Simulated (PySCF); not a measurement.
Ligand exchange on a metal centre used in film growth or etching (Mo Cl-CH3). Gas-phase values, no solvent. One relaxed conformer stands for each flexible species; it need not be the lowest.

Method: B3LYP-D3(BJ)/def2-TZVP // PBE-D3(BJ)/def2-SVP run with PySCF 2.14.0. B3LYP has the VWN-RPA correlation part, as in Gaussian. 

```csv
species,charge on the central atom (Mulliken) (e),LUMO (eV),mean distance from the central atom to its bonded neighbours (Å),HOMO–LUMO gap (eV)
0 of 6 Cl replaced by CH3 ([Mo(Cl)6]),(withheld),-6.09,(withheld),2.82
1 of 6 Cl replaced by CH3 ([Mo(Cl)5(CH3)]),0.86,-5.52,(withheld),(withheld)
2 of 6 Cl replaced by CH3 ([Mo(Cl)4(CH3)2]),0.83,(withheld),2.276,3.01
3 of 6 Cl replaced by CH3 ([Mo(Cl)3(CH3)3]),0.84,(withheld),2.244,3.18
4 of 6 Cl replaced by CH3 ([Mo(Cl)2(CH3)4]),0.85,-4.18,2.221,3.01
6 of 6 Cl replaced by CH3 ([Mo(CH3)6]),1.04,-2.35,2.156,4.46
```

Problem. Some entries are withheld; supply them.

Solution. 
- 0 of 6 Cl replaced by CH3 ([Mo(Cl)6]), charge on the central atom (Mulliken) (e): 0.92
- 0 of 6 Cl replaced by CH3 ([Mo(Cl)6]), mean distance from the central atom to its bonded neighbours (Å): 2.315
- 1 of 6 Cl replaced by CH3 ([Mo(Cl)5(CH3)]), mean distance from the central atom to its bonded neighbours (Å): 2.294
- 1 of 6 Cl replaced by CH3 ([Mo(Cl)5(CH3)]), HOMO–LUMO gap (eV): 2.39
- 2 of 6 Cl replaced by CH3 ([Mo(Cl)4(CH3)2]), LUMO (eV): -5.13
- 3 of 6 Cl replaced by CH3 ([Mo(Cl)3(CH3)3]), LUMO (eV): -4.53
